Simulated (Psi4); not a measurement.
Psi4 was given this input:
```
memory 2 GB

molecule mol {
0 3
Si    0.019218    1.021777    0.667479
H    -0.430067    2.365032    0.260113
Si    0.007021   -0.894166   -0.519574
H     0.818949   -0.881450   -1.749103
H    -1.320976   -1.357508   -0.958741
H     0.564757   -1.912624    0.377064
}

set {
  basis 6-31g*
  reference uks
}

energy('b3lyp')
print_variables()
```

**Question.** What does this run give for the number of basis functions, dipole moment, <S^2>, total energy?

**Answer.** 
```
Quantity                           Result
-------------------------  --------------
number of basis functions              46
dipole moment                      0.21 D
<S^2>                               2.003
total energy               -581.290591 Ha
```

These values belong to the state on which the SCF converged, which isn't shown to be the lowest.
